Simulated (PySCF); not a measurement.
Electronic absorption of C4H2F3NO

Species: C4H2F3NO.
Cartesian coordinates in Å at the GFN2-xTB level; atoms count from 1:
```
atom  x, y, z in Å
N1    -2.3540    0.8648   -1.0391
C2    -1.6953    0.1634   -0.4277
C3    -0.8787   -0.7323    0.3639
C4     0.3952   -0.0551    0.8056
O5     0.7433    0.1070    1.9335
C6     1.2680    0.4575   -0.3828
F7     0.8482    1.6579   -0.7954
F8     1.2026   -0.3726   -1.4351
F9     2.5484    0.5666   -0.0393
H10   -1.4409   -1.0524    1.2454
H11   -0.6314   -1.6021   -0.2550
```

Computed, not measured: TDDFT PBE0/def2-SVPD, vertical, gas phase, core orbitals frozen in the response in PySCF 2.14.0, density-fitted response routines.

Q: Predict the UV-vis stick spectrum at this level.

A: 

```csv
state,E (eV),λ (nm),ν̃ (cm⁻¹),f,"main configurations (H = HOMO, L = LUMO)"
S1,4.24,292.6,34170,0.0004,H→L (96%)
S2,6.41,193.5,51680,0.0047,H-1→L (97%)
S3,6.74,184.0,54340,0.011,H-2→L (94%)
S4,7.28,170.2,58740,0.0056,H-3→L (98%)
S5,7.73,160.4,62360,0.0013,"H→L+2 (49%), H→L+1 (28%), H-2→L+2 (11%)"
S6,7.93,156.4,63930,0.015,"H→L+1 (60%), H→L+2 (26%), H-1→L+2 (8%)"
```

Triplets (Tamm–Dancoff): T1 3.58 eV, H→L (94%); T2 5.85 eV, H-4→L (63%), H-1→L (13%).

The lowest singlet comes at 293 nm (409 kJ/mol) in the ultraviolet; it is dark (f under 0.0005); its leading configuration is HOMO→LUMO (96%). The most intense listed level is S6 at 7.93 eV (156 nm, f = 0.015), 3.69 eV above S1. It is the last of those listed, so stronger ones may follow. Löwdin shares by element: HOMO oxygen 50%, carbon 28% or more (atoms not listed hold the other 22%); LUMO carbon 50% or more, oxygen 35% (atoms not listed hold the other 15%). The oscillator strengths of these states sum to 0.038; summed over the whole spectrum of an exact calculation they would give the number of electrons, 68 (Thomas–Reiche–Kuhn). Weighted by f, the mean energy of these states is 7.26 eV. The listed states span 3.69 eV, and the widest gap between neighbours is 2.17 eV (S1 to S2). The window holds the lowest 6 singlets.

One conformer stands for the species.

Timing: the TDDFT PBE0/def2-SVPD run behind this (11 atoms in its input) took 42 s on one thread of Arm Neoverse V1, with a peak memory of 0.84 GiB. The host was shared with other jobs.
